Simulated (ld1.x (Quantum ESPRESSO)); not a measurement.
Building the RRKJ potential for In (Z = 49) (PBE, scalar-relativistic).

In (Z = 49), norm-conserving RRKJ (Kleinman–Bylander form), made with ld1.x (Quantum ESPRESSO) 7.5 (PBE, scalar-relativistic). Core [Ar] 3d10, reference 4s2 4p6 4d10 5s1 5p2. Waves: 4s (bound): rc 1.25 bohr; 4p (bound): rc 1.50 bohr; 4d (bound): rc 1.15 bohr; 4f channel at 0.2 Ry: rc 1.45 bohr. Local part: all-electron potential smoothed inside 1.25 bohr (lloc = -1). Core correction: Bessel-smoothed model core inside 1.10 bohr. rho0 = 0.005.

Occupied shells without a wave of their own: 5p, 5s. They enter only through the test configuration that unscreens the potential, and ld1.x also counts them in the model core charge.

Task: Does the generator finish with these settings?

Result: No. ld1.x (Quantum ESPRESSO) 7.5 stopped with "compute_chi: n is too large": near the origin the numerical χ = (ε − T − V_loc)φ did not join its small-r series within 0.05 bohr.

Run time: the calculation behind this lasted 0.1 s of wall time on one thread (processor not recorded).
